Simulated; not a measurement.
Cost and result for the atomization energy of `F[SiH2]C#C[SiH2]Cl` (10 atoms, 9 bonds).

```xyz
10

F     0.370   -1.648    2.895
Si    1.323   -0.980    1.806
C     0.293   -0.265    0.484
C    -0.365    0.222   -0.413
Si   -1.374    0.944   -1.746
Cl   -0.134    1.786   -3.140
H     2.195   -2.031    1.239
H     2.102    0.092    2.460
H    -2.165   -0.121   -2.397
H    -2.245    2.000   -1.188
```

Total charge 0; spin multiplicity 1. The geometry is a stationary point of PBE0-D4/def2-TZVP. Program: an electronic-structure code. All runs use 4 threads of a server CPU on a shared host. Times are those of one run each, without the atoms' runs, and a repeat can differ threefold. Electronic energies, without spin–orbit coupling; frozen cores. CCSD(T)/CBS adds CCSD(T) − MP2 in def2-TZVPP to the MP2 limit, and its time is that of the two runs behind it. T1 = 0.012. B3LYP takes the VWN-RPA correlation (the form of Gaussian; ORCA's B3LYP/G). HSE06 is the plane-wave form, built on full-range PBE exchange.

CCSD(T)/CBS is a level of theory with its own doubt, some kJ/mol a heavy atom from the limit and from the frozen cores, so smaller differences don't rank the functionals.

```csv
level,functions,wall time,atomization (kJ/mol),difference from CCSD(T)/CBS,per bond
revPBE-D4/def2-TZVPP,275,2.2 s,3776.5,-58.9,-6.5
HSE06-D4/def2-TZVPP,275,4.5 s,3808.5,-26.9,-3.0
CAM-B3LYP-D4/def2-TZVPP,275,5.5 s,3822.0,-13.4,-1.5
B3LYP-D4/def2-TZVPP (with forces),275,6.5 s,3804.9,-30.5,-3.4
r2SCANh-D4/def2-TZVPP,275,6.5 s,3806.9,-28.5,-3.2
CCSD(T)/def2-SVP,116,7.5 s,3563.3,-272.1,-30.2
B2PLYP/def2-TZVPP,275,8 s,3787.0,-48.4,-5.4
ωB97X-V/def2-TZVPP,275,9 s,3834.8,-0.6,-0.1
PBE-QIDH/def2-TZVPP,275,9.5 s,3804.6,-30.8,-3.4
ωB97M-V/def2-TZVPP (with forces),275,13 s,3833.6,-1.8,-0.2
MP2/def2-QZVPP,501,26 s,3898.3,62.9,7.0
CCSD(T)/def2-TZVPP,275,2.7 min,3722.6,-112.8,-12.5
CCSD(T)/CBS(def2),–,3.2 min,3835.4,0.0,0.0
```

In def2-TZVPP, CCSD(T) changes the Hartree–Fock value by +855.7 kJ/mol (the triples alone add +64.5 kJ/mol) and MP2 changes it by +963.6 kJ/mol; breaking electron pairs costs correlation energy, which Hartree–Fock lacks. Leaving LDA and LC-ωPBE aside and taking each functional with its dispersion term where it has one, the values, not all of them listed here, spread over 158.1 kJ/mol, from BHLYP-D4 to PBE-D4. LDA lies +471.3 kJ/mol from PBE without D4, its usual overbinding. The D4 term adds +39.4 kJ/mol with B3LYP and +20.8 kJ/mol with PBE0; it sums over pairs of atoms, weighted by their polarisabilities, and B3LYP, whose exchange is more repulsive, gets the larger term.

Hardware used for the timed runs behind this: 2 to 4 threads of Intel Xeon Platinum 8259CL (where recorded). Some machines were shared, and the program was a development build.
